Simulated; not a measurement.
Start from `C=CC([SiH3])S` and change one atom or group to get `NCC([SiH3])S`.

PBE0-D4/def2-TZVP geometries, multiplicity 1. Each molecule was computed in one conformer, which needn't be the lowest.

```json
{"property": "HOMO–LUMO gap (ωB97M-V/def2-TZVPP) / eV", "`C=CC([SiH3])S`": "10.87"}
{"property": "HOMO energy (ωB97M-V/def2-TZVPP) / eV", "`C=CC([SiH3])S`": "-9.13"}
{"property": "LUMO energy (PBE/def2-TZVPP) / eV", "`C=CC([SiH3])S`": "-1.28"}
{"property": "HOMO energy (PBE/def2-TZVPP) / eV", "`C=CC([SiH3])S`": "-5.74"}
{"property": "HOMO–LUMO gap (PBE/def2-TZVPP) / eV", "`C=CC([SiH3])S`": "4.46"}
{"property": "HOMO–LUMO gap (B3LYP/def2-TZVPP) / eV", "`C=CC([SiH3])S`": "6.19"}
```

Problem. What does the change do to each property? (Best estimate.)

Solution. The calculation gave: 
| property | `NCC([SiH3])S` | shift |
| --- | --- | --- |
| HOMO–LUMO gap (ωB97M-V/def2-TZVPP) / eV | 11.03 | 0.16 |
| HOMO energy (ωB97M-V/def2-TZVPP) / eV | -9.11 | 0.02 |
| LUMO energy (PBE/def2-TZVPP) / eV | -0.71 | 0.57 |
| HOMO energy (PBE/def2-TZVPP) / eV | -5.61 | 0.13 |
| HOMO–LUMO gap (PBE/def2-TZVPP) / eV | 4.91 | 0.45 |
| HOMO–LUMO gap (B3LYP/def2-TZVPP) / eV | 6.62 | 0.43 |

With PBE0 the HOMO rises by 0.06 eV and the LUMO rises by 0.49 eV, so the gap widens by about 0.43 eV. PBE moves the HOMO by 0.13 eV and ωB97M-V by 0.02 eV. The zero-point energy changes by 35.2 kJ/mol with +3 modes.

Positive LUMOs are unbound, so they and the gaps depend on the basis.

B3LYP here is the variant with VWN-RPA as its local correlation; programs differ in this.

Wall times of runs on species here (13 to 14 atoms): PBE0-D4/def2-TZVPP single point (2 runs), 2.1 to 4.5 s each; B97M-V/def2-TZVPP single point (2 runs), 4.7 to 8 s each; wB97M-V/def2-TZVPP single point (2 runs), 7 to 10 s each; PBE0-D4/def2-TZVP relaxation (2 runs), 22 to 62 s each; PBE0-D4/def2-TZVP vibrational analysis (2 runs), 2 to 4.2 min each. They ran on 4 threads of Intel Xeon 6975P-C or Intel Xeon Platinum 8488C. The hosts were shared, and the program was a development build.
